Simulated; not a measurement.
Spin polarisation of the 5f3 shell in U3+. Start: [Rn] 5f(up 1.5, down 1.5); electrons of 5f are moved from spin down to spin up, other shells keep equal spins. Calculated with a radial shooting solver on a logarithmic mesh with Libxc functionals: scalar-relativistic Kohn-Sham, PBE, spin-polarised, spherical densities, point nucleus.

moment (Bohr magnetons)  E - E(0) (eV)  e(5f up) (eV)  e(5f down) (eV)  6p down minus up (eV)  6s down minus up (eV)  5d down minus up (eV)
0                                0.000        -25.717          -25.717                  0.000                  0.000                  0.000
0.75                            -0.079        -25.920          -25.498                  0.347                  0.436                  0.393
1.5                             -0.317        -26.108          -25.263                  0.694                  0.873                  0.787
2.25                            -0.714        -26.281          -25.011                  1.043                  1.312                  1.180
3                               -1.270        -26.438          -24.744                  1.395                  1.752                  1.574

At moment 3 the spin-polarisation energy is -1.270 eV and the 5f exchange splitting 1.694 eV, that is 0.565 eV per Bohr magneton; E = -I m^2/4 would give I = 0.564 eV.

Time and hardware: 5 timed runs behind this needed 0.28 s of wall time each, on one thread (processor not recorded).
